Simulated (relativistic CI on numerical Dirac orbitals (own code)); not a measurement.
**Electric-dipole transitions in Sg⁸²⁺**

These numbers are calculated, not measured: Dirac-Coulomb-Breit CI, separate exchange-only KLI orbitals for each configuration, a model potential for QED, unscaled Slater integrals (own radial code, finite nucleus).

Configuration list (outside the closed core [Ne]): 3s²3p⁶3d⁶, 3s²3p⁵3d⁷, 3s²3p⁴3d⁸, 3s3p⁶3d⁷, 3p⁶3d⁸, 3s3p⁵3d⁸, 3s²3p⁶3d⁵4s, 3s²3p⁶3d⁵4p, 3s²3p⁴3d⁷4s, 3s²3p⁶3d⁵4d, 3s²3p⁵3d⁶4s, 3s²3p⁶3d⁵4f, 3s²3p⁶3d⁴4s², 3s²3p⁶3d⁵5s, 3s²3p⁵3d⁵4s², 3s3p⁶3d⁶4s. Levels of other configurations are missing.

```
λ vac (Å)                Lower                 Upper   A (s⁻¹)        gf  Branching (%)
   4.6680   3s²3p⁶3d⁶ ³H4 [18]  3s²3p⁵3d⁷ ³F°4 [169]  3.99e+13  1.17e+00           27.3
   4.6780   3s²3p⁶3d⁶ ³H5 [20]  3s²3p⁵3d⁷ ³F°4 [169]  6.02e+13  1.78e+00           41.2
   4.6781   3s²3p⁶3d⁶ ¹I6 [21]  3s²3p⁵3d⁷ ³G°5 [170]  8.82e+13  3.18e+00           57.1
   4.6976   3s²3p⁶3d⁶ ¹G4 [24]  3s²3p⁵3d⁷ ³D°3 [171]  6.84e+13  1.58e+00           45.7
   4.6995    3s²3p⁶3d⁶ ⁵D4 [4]  3s²3p⁵3d⁷ ³G°5 [152]  1.16e+13  4.24e-01            8.5
   4.7071   3s²3p⁶3d⁶ ¹G4 [43]  3s²3p⁵3d⁷ ¹G°4 [193]  9.72e+13  2.90e+00           78.8
   4.7121   3s²3p⁶3d⁶ ¹G4 [43]  3s²3p⁵3d⁷ ³F°3 [191]  8.36e+13  1.95e+00           79.7
   4.7138   3s²3p⁶3d⁶ ³D3 [10]  3s²3p⁵3d⁷ ³D°2 [154]  6.05e+13  1.01e+00           45.2
   4.7157    3s²3p⁶3d⁶ ³H6 [6]  3s²3p⁵3d⁷ ³G°5 [152]  8.57e+13  3.14e+00           62.4
   4.7186    3s²3p⁶3d⁶ ³G5 [8]  3s²3p⁵3d⁷ ³G°5 [152]  3.86e+13  1.42e+00           28.2
   4.7259    3s²3p⁶3d⁶ ⁵D4 [4]  3s²3p⁵3d⁷ ³F°4 [151]  4.25e+13  1.28e+00           33.4
   4.7270   3s²3p⁶3d⁶ ¹G4 [12]  3s²3p⁵3d⁷ ³F°3 [156]  8.18e+13  1.92e+00           60.7
   4.7277    3s²3p⁶3d⁶ ⁵D3 [5]  3s²3p⁵3d⁷ ³F°4 [151]  3.55e+13  1.07e+00           27.9
   4.7452    3s²3p⁶3d⁶ ³G5 [8]  3s²3p⁵3d⁷ ³F°4 [151]  3.43e+13  1.04e+00           27.0
   4.7616   3s²3p⁶3d⁶ ³F4 [27]  3s²3p⁵3d⁷ ³G°5 [170]  3.62e+13  1.35e+00           23.4
   4.7648   3s²3p⁶3d⁶ ¹I6 [21]  3s²3p⁵3d⁷ ³I°6 [164]  4.88e+13  2.16e+00           79.6
   4.9750  3s²3p⁵3d⁷ ⁵G°6 [30]    3s3p⁶3d⁷ ⁵F5 [167]  9.10e+13  3.71e+00           61.2
   4.9766  3s²3p⁵3d⁷ ³F°4 [35]    3s3p⁶3d⁷ ³D3 [175]  8.87e+13  2.31e+00           59.9
   4.9779  3s²3p⁵3d⁷ ⁵G°6 [47]    3s3p⁶3d⁷ ⁵F5 [189]  7.42e+13  3.03e+00           57.0
   4.9830  3s²3p⁵3d⁷ ⁵G°5 [46]    3s3p⁶3d⁷ ⁵F4 [187]  8.19e+13  2.74e+00           59.4
   4.9962  3s²3p⁵3d⁷ ³I°7 [51]    3s3p⁶3d⁷ ³H6 [192]  5.09e+13  2.47e+00           44.0
   5.0082  3s²3p⁵3d⁷ ³G°5 [31]    3s3p⁶3d⁷ ⁵F5 [167]  4.25e+13  1.76e+00           28.6
   5.0497  3s²3p⁵3d⁷ ³F°4 [37]    3s3p⁶3d⁷ ³F4 [174]  4.97e+13  1.71e+00           33.9
   12.387    3s²3p⁶3d⁶ ³P2 [2]   3s²3p⁵3d⁷ ³P°1 [41]  6.63e+12  4.58e-01           60.7
   12.468    3s²3p⁶3d⁶ ⁵D4 [4]   3s²3p⁵3d⁷ ³F°3 [68]  3.46e+12  5.64e-01           43.3
   12.491    3s²3p⁶3d⁶ ⁵D3 [5]   3s²3p⁵3d⁷ ³D°2 [67]  5.19e+12  6.07e-01           56.7
   12.504    3s²3p⁶3d⁶ ³F4 [1]   3s²3p⁵3d⁷ ³D°3 [39]  9.70e+12  1.59e+00           91.0
   12.516    3s²3p⁶3d⁶ ⁵D4 [4]   3s²3p⁵3d⁷ ³G°3 [66]  5.35e+12  8.79e-01           64.9
   12.535    3s²3p⁶3d⁶ ³H6 [6]   3s²3p⁵3d⁷ ³G°5 [69]  8.65e+12  2.24e+00           81.4
   12.538    3s²3p⁶3d⁶ ³G5 [8]   3s²3p⁵3d⁷ ³F°4 [70]  8.50e+12  1.80e+00           82.3
   12.646   3s²3p⁶3d⁶ ³H4 [18]   3s²3p⁵3d⁷ ³G°3 [94]  6.25e+12  1.05e+00           67.0
   12.738   3s²3p⁶3d⁶ ¹I6 [21]   3s²3p⁵3d⁷ ¹H°5 [95]  8.02e+12  2.15e+00           85.7
   12.760   3s²3p⁶3d⁶ ³F4 [27]  3s²3p⁵3d⁷ ³D°3 [101]  7.55e+12  1.29e+00           85.2
   12.761   3s²3p⁶3d⁶ ¹G4 [12]   3s²3p⁵3d⁷ ³F°3 [77]  6.16e+12  1.05e+00           74.6
   12.768   3s²3p⁶3d⁶ ³H5 [20]   3s²3p⁵3d⁷ ³G°4 [93]  6.49e+12  1.43e+00           75.1
   12.776    3s²3p⁶3d⁶ ³F4 [1]   3s²3p⁵3d⁷ ³F°4 [37]  7.89e+12  1.74e+00           98.6
   12.912   3s²3p⁶3d⁶ ¹G4 [12]   3s²3p⁵3d⁷ ¹G°4 [72]  3.90e+12  8.77e-01           61.0
   12.925    3s²3p⁶3d⁶ ³P2 [2]   3s²3p⁵3d⁷ ³D°3 [38]  2.52e+12  4.42e-01           93.8
   12.938  3s²3p⁵3d⁷ ³F°4 [37]   3s²3p⁴3d⁸ ³F4 [111]  9.00e+12  2.03e+00           62.5
   13.005    3s²3p⁶3d⁶ ⁵D3 [5]   3s²3p⁵3d⁷ ³D°3 [57]  4.83e+12  8.56e-01           90.5
   13.057    3s²3p⁶3d⁶ ³H6 [6]   3s²3p⁵3d⁷ ³H°6 [61]  4.83e+12  1.60e+00           96.1
   13.076    3s²3p⁶3d⁶ ⁵D4 [4]   3s²3p⁵3d⁷ ³F°4 [55]  3.15e+12  7.27e-01           79.1
   13.085    3s²3p⁶3d⁶ ³P2 [2]   3s²3p⁵3d⁷ ³P°2 [36]  4.27e+12  5.48e-01           97.8
   13.204    3s²3p⁶3d⁶ ³G5 [8]   3s²3p⁵3d⁷ ³H°5 [56]  2.66e+12  7.65e-01           68.3
   13.560    3s²3p⁶3d⁶ ³F4 [1]   3s²3p⁵3d⁷ ³G°5 [31]  1.41e+12  4.27e-01           94.2
```

Terms are leading LS components. Brackets give the number of a level in order of energy, since labels repeat. The list gives strong lines, with weight on those to low levels, without lines whose two gauges differ by over a factor of 2.5, among the lowest 200 of 2758 levels, so that lines to higher ones, which can be the strongest, are missing. Levels whose partners in the same complex of configurations lie outside the list can be far off, and so can their lines. Rates are taken at the computed energies, electric ones in the length gauge.

At this charge energies of transitions that change n are usually good to better than 1 %, and those within a shell (Δn = 0) to a few per cent.

LS names give the leading component of a level, which can be under half, so a name can repeat, a term be missing and a line seem to break the LS rules.

Cost: the run behind this took 1.1 s of wall time on one thread (processor not recorded).
